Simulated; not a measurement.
## Energy profile

The step: C₂H₄BrF (FCCBr) → C₂H₃F (C=CF) + HBr; bonds formed: Br1–H8; bonds broken: Br1–C2, C5–H8 (atoms numbered as in the saddle structure below).

```
8
angstrom
Br 0.1428 -2.3244 -0.6189
C -0.4486 0.3037 -0.5620
H 0.0235 0.4343 -1.5270
H -1.4851 0.0002 -0.5287
C 0.2391 0.5300 0.6196
F 1.4646 1.0820 0.5560
H -0.2745 0.7153 1.5590
H 0.3384 -0.7411 0.5019
```

Electronic energies by CCSD(T) at an estimated basis limit (MP2 extrapolated from triple and quadruple zeta, plus CCSD(T) − MP2 in triple zeta), on PBE0-D4/def2-TZVP structures; C$_{2}$H$_{4}$BrF, singlet; no counterpoise correction. Computed with an electronic-structure code (basis: def2-TZVPP and def2-QZVPP); correlated methods freeze the cores. Filled d shells of the heavier atoms are correlated. The def2 sets are not built for correlating such inner shells, so the correlated values are less sure here. Extrapolation: Hartree–Fock as exp(−7.88 √X), correlation as X^−2.97.

Question: Give the profile in kJ/mol, counted from the start structure. (An estimate is asked for; the value comes from the calculation.)

Answer: Computed:
```
                                                                                                        point  kJ/mol
                                                                                              start structure     0.0
                                                                                                       saddle   277.0
                                                                                                end structure    74.2
separated: HBr (Br1, H8; singlet) + C$_{2}$H$_{3}$F (linked as [CH2][CH][F]; C2, H3, H4, C5, F6, H7; singlet)    82.7
```

The T1 diagnostic stays at or below 0.023.

For scale, one of the runs: CCSD(T)/def2-TZVPP, 197 basis functions, launched by `dft run in.yaml --threads 4 --pin off --events-out ev --progress --plain --max-ram 9574MiB`. Time: 94 s of wall clock on 4 CPU threads of an Arm Neoverse V1; the host was shared. Peak host memory: 2.6 GiB.
